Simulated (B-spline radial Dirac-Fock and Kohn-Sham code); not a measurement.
X-ray lines that fill the 2s vacancy in Db³⁺

System: the Db³⁺ ion, configuration [Rn] 5f14 6d2 (predicted ground configuration).

Level of theory: one-electron (LDA, Dirac) transition rates at Dirac-Fock energies; a radial B-spline solver.

| line | multipole | energy (eV) | width (meV) | share (%) |
| --- | --- | --- | --- | --- |
| L1-L3 | E1 | 8494.3 | 584 | 11.8 |
| Lβ4 (L1-M2) | E1 | 23897.7 | 1840 | 37.1 |
| Lβ3 (L1-M3) | E1 | 25691.3 | 1020 | 20.7 |
| L1-M4 | E2 | 26404.7 | 112 | 2.27 |
| L1-M5 | E2 | 26731.6 | 165 | 3.33 |
| Lγ2 (L1-N2) | E1 | 29750.7 | 514 | 10.4 |
| Lγ3 (L1-N3) | E1 | 30252.0 | 361 | 7.27 |
| L1-N4 | E2 | 30595.2 | 21.3 | 0.429 |
| L1-N5 | E2 | 30681.4 | 34.4 | 0.694 |
| L1-N6 | E3 | 31134.4 | 0.580 | 0.0117 |
| L1-N7 | E3 | 31158.4 | 0.692 | 0.0140 |
| L1-O2 | E1 | 31407.3 | 142 | 2.86 |
| Lγ4 (L1-O3) | E1 | 31540.2 | 103 | 2.07 |
| L1-O4 | E2 | 31680.6 | 4.60 | 0.0927 |
| L1-O5 | E2 | 31700.3 | 7.52 | 0.152 |
| L1-P2 | E1 | 31830.7 | 26.8 | 0.540 |
| L1-P3 | E1 | 31854.9 | 17.4 | 0.350 |

The listed lines hold 100.0 % of the radiative rate. The radiative width is 4.96 eV in the length form and 5.01 eV in the velocity form; the two differ because the transition energies are not eigenvalue differences of the potential that gave the orbitals.

Values without a named source are computed, but for edge energies of neutral atoms, which are taken from tables.
